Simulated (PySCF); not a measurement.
## Bk⁵⁴⁺: ionisation energy

Bk⁵⁴⁺ [Kr] 4d7 [4d3/2^4 4d5/2^3, M_J = 9/2] → Bk⁵⁵⁺ [Kr] 4d6 [4d3/2^4 4d5/2^2, M_J = 4], as a difference of total energies. Computed with PySCF 2.14 in an uncontracted even-tempered set (16 s from 8.6 bohr⁻², ratio 2.8; 14 p from 11 bohr⁻², ratio 2.8; 9 d from 11 bohr⁻², ratio 2.8; 3 f from 46 bohr⁻², ratio 3), with the two-component X2C-1e Hamiltonian. Correlated levels: [Ar] 3d10 frozen; the 90 highest virtual spinors dropped. "Screened" scales the spin-orbit matrix elements by Boettger's factors to mimic the two-electron term; Breit and QED terms are absent.

| method | ionisation energy (eV) |
| --- | --- |
| GHF (spin-free) | 3339.8 |
| GMP2 (spin-free) | 3340.2 |
| GHF (screened spin-orbit) | 3313.6 |
| GMP2 (screened spin-orbit) | 3313.5 |

Breit and QED terms and the two-electron picture change are absent.

The spin-free rows relax to the high-spin LS determinant and lack the spin-orbit shift.

The labels give the starting determinants; with spin-orbit coupling the two ends relaxed to ⟨J²⟩ = 24.75, ⟨L²⟩ = 16.72, ⟨S²⟩ = 2.65 and ⟨J²⟩ = 20.00, ⟨L²⟩ = 13.92, ⟨S²⟩ = 2.90.

For comparison: 3315 ± 5 eV (theoretical estimate listed by NIST; NIST Atomic Spectra Database, ionization energies).
